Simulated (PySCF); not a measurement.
# Property card for `C[C@H]1C[C@@H]([SiH3])C1`

Compound: C5H12Si.
Geometry (PBE0-D3(BJ)/def2-SVP, Å), atoms numbered from 1 in this order:
```
atom  x, y, z in Å
C1     2.2968   -0.8311    0.0092
C2     1.1777    0.0626   -0.4754
C3    -0.1502   -0.5698   -0.9402
C4    -0.9064    0.6120   -0.2827
Si5   -2.5302    0.2827    0.6086
C6     0.3728    0.8929    0.5457
H7     3.1333   -0.2415    0.4170
H8     2.6948   -1.4540   -0.8079
H9     1.9439   -1.5076    0.8048
H10    1.5497    0.7353   -1.2676
H11   -0.3380   -1.5218   -0.4142
H12   -0.2982   -0.7379   -2.0179
H13   -1.0567    1.4172   -1.0217
H14   -3.0127    1.5035    1.3286
H15   -2.3320   -0.8103    1.6137
H16   -3.5949   -0.1489   -0.3517
H17    0.3459    0.3923    1.5290
H18    0.6601    1.9437    0.7034
```

Among its groups: Si–H bond, C–Si bond and cyclobutane ring.

PBE0-D3(BJ)/def2-SVP geometry optimisation, gas phase (PySCF):

```yaml
Point_group: Cs
Rotational_constants_A_B_C: 7.044, 1.428, 1.364 GHz
```

CAM-B3LYP/def2-SVPD ground state, ΔSCF and vertical TDDFT (core frozen in the response) (PySCF):

```yaml
Dipole_moment: 1.08 D
HOMO_energy: -9.20 eV
LUMO_energy: 1.27 eV
HOMO–LUMO_gap: 10.47 eV
Lowest_singlet_excitation: 7.56 eV (164 nm, f = 0.007)
Strongest_line_among_the_10_lowest_singlet_transitions: S7 at 8.54 eV (145 nm, f = 0.181)
Lowest_triplet_excitation_Tamm–Dancoff: 7.29 eV
Static_isotropic_polarisability: 86.9 au
Vertical_ionisation_energy: 9.84 eV
Electronic_spatial_extent_⟨r²⟩_about_the_centre_of_nuclear_charge: 975 bohr²
```

KT3/pcSseg-1 ground state and GIAO shieldings, non-relativistic (PySCF):

```yaml
13C_chemical_shifts_computed_TMS_as_zero_by_class: 38.7 (C2), 37.7 (C3/C6), 23.6 (C1), 16.5 (C4) ppm
1H_chemical_shifts_computed_TMS_as_zero_by_class: 3.68 (H14/H15/H16), 2.51 (H10), 2.17 (H12/H18), 1.74 (H13), 1.45 (H11/H17), 1.04 (H7/H8/H9) ppm
Isotropic_shieldings_of_nuclei_other_than_C_and_H_by_class: 427 (Si5) ppm
```

Monoisotopic mass from the formula: 100.0708 u.

The largest Löwdin shares of the HOMO are 0.25 on C4, 0.17 on Si5 and 0.13 on C2. No computed singlet falls in the visible range (750 to 380 nm, 1.65 to 3.26 eV); S1 lies 4.30 eV above its blue end. The principal polarisabilities are 77.3, 81.3 and 102.1 au; their mean is the isotropic value. S1 lies 2.91 eV below the HOMO–LUMO gap; its leading configuration is HOMO→LUMO, weight 0.86. The ΔSCF ionisation energy exceeds −ε(HOMO) by 0.64 eV with CAM-B3LYP. The polarisability is 12.88 Å³ as a volume (1 au = 0.148185 Å³), or 1.55 au for each of the 56 electrons.

 NMR classes are plain means over equivalent atoms (diastereotopic ones count apart unless rotation or inversion swaps them), as if these changed places fast; in this geometry the members of some classes differ.

For the geometry optimisation (PBE0-D3(BJ)/def2-SVP), time: 91 s; peak memory 0.61 GiB. Hardware: Arm Neoverse V1, one thread, no GPU, shared host.

One conformer stands for the species.
